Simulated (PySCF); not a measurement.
All of these have the formula C5H12BN. Theory: PySCF 2.14.0, density-fitted response routines, TDDFT wB97X-D/def2-SVPD, vertical, gas phase, core orbitals frozen in the response. Geometries: PBE0-D3(BJ)/def2-SVP; one conformer of each isolated species. Triplets are in the Tamm–Dancoff approximation.

A. `C=CCBN(C)C`
B. `C[N+]#[C-]->B(C)(C)C`
C. `C=C(C)BN(C)C`

Lowest singlet levels (six at most, fewer where fewer were computed) with oscillator strengths:

1. 6.07 eV (f 0.209); 6.63 eV (f 0.013); 6.74 eV (f 0.062); 6.88 eV (f 0.086); 7.29 eV (f 0.023); 7.46 eV (f 0.167); T1 4.11 eV
2. 6.37 eV (f 0.165); 6.90 eV (f 0.143); 7.09 eV (f 0.038); 7.25 eV (f 0.069); 7.45 eV (f 0.266); 7.70 eV (f 0.012); T1 4.37 eV
3. 6.02 eV (f 0.000); 6.13 eV (f 0.045 summed over 2 states); 6.67 eV (f 0.314); 7.30 eV (f 0.061 summed over 2 states); 7.46 eV (f 0.085 summed over 2 states); 8.18 eV (f 0.000) [of 10 roots; the last level is left out, as the window may have cut its degenerate partner]; T1 5.67 eV

Question: Match each spectrum to its molecule.

Answer: 1 = C, 2 = A, 3 = B.
- A: S1 at 6.37 eV, HOMO→LUMO (89%); Löwdin shares by element: HOMO carbon 66% or more, nitrogen 10% (atoms not listed hold the other 24%); LUMO carbon 35% or more, boron 21%, nitrogen 11% (atoms not listed hold the other 33%); HOMO -8.80 and LUMO 1.81 eV.
- B: S1 at 6.02 eV, HOMO-1/HOMO→LUMO/LUMO+1 (≥95%); Löwdin shares by element: HOMO (one of a set within 0.03 eV) carbon 50% or more, boron 23% (atoms not listed hold the other 27%); LUMO (one of a set within 0.03 eV) carbon 48% or more, nitrogen 29% (atoms not listed hold the other 23%); HOMO -9.20 and LUMO 1.46 eV; point group C3v, 2 of its 9 listed states under f = 0.0005.
- C: S1 at 6.07 eV, HOMO→LUMO (90%); Löwdin shares by element: HOMO carbon 48% or more, nitrogen 20%, boron 5% (atoms not listed hold the other 27%); LUMO carbon 43% or more, boron 21%, nitrogen 10% (atoms not listed hold the other 27%); HOMO -8.73 and LUMO 1.50 eV.
B and C have S1 within 0.06 eV of each other; their strongest listed levels stand at 6.67 eV (f 0.314) and 6.07 eV (f 0.209).

A slash joins orbitals within 0.01 eV of each other, whose weights are summed (≥ marks a lower bound).

Run times: 3 timed runs behind this (TDDFT wB97X-D/def2-SVPD; inputs of 19 atoms) needed 2.6 to 3.5 min of wall time each, on one thread of Arm Neoverse V1 or Arm Neoverse V2. The hosts were shared with other jobs, which can slow a run.
